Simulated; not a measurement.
Species: Sg+. Configuration: [Hg] 5f14 6p4 6d3 7s2 7d2 (not the ground configuration). All-electron calculation, non-relativistic Kohn-Sham, BLYP, spin-polarised, spherical densities, point nucleus; open shells are filled with parallel spins first (spin-orbit coupling, left out, can overturn this in heavy ions); relativity is left out, which matters for an element this heavy. Program: a radial shooting solver on a logarithmic mesh with Libxc functionals.

X-ray form factor f0, the Fourier transform of the density (f0(0) = 105):

sin(theta)/lambda (1/angstrom),f0 (electrons)
0.05,102.976
0.1,98.793
0.15,94.352
0.2,89.823
0.25,85.192
0.3,80.587
0.4,71.901
0.5,64.278
0.6,57.782
0.8,47.634
1,40.427
1.25,34.117
1.5,29.254
2,21.241

The calculation behind this needed 0.34 s (wall time) on one thread (processor not recorded).
